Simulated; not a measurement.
The numbers below are computed, except where a source is named.
Question: Species: Fr44+. Configuration: [Kr] 4d7. Level of theory: Dirac Kohn-Sham, LB94 model potential, spin-unpolarised, spherical densities, finite nucleus; open shells fill j = l - 1/2 first; Fermi nuclear charge, rms radius 5.6951 fm (a radial shooting solver on a logarithmic mesh with Libxc functionals).

Spin-orbit splittings of the eigenvalues, e(l+1/2) - e(l-1/2), with zeta = 2 splitting/(2l+1) and mean radii in bohr:

shell  occ.  splitting (eV)  zeta (eV)  <r> j=l-1/2  <r> j=l+1/2
2p        6            2930       1953      0.04999      0.05955
3p        6           676.4      450.9       0.1491       0.1657
3d       10               ?          ?       0.1433       0.1483
4p        6           209.0      139.3       0.3217       0.3482
4d        7           43.13      17.25       0.3364       0.3438

Estimate the 3d splitting.

Answer: 141.6 eV (zeta = 56.63 eV).

The run behind this took 0.17 s (wall time) on one thread (processor not recorded).
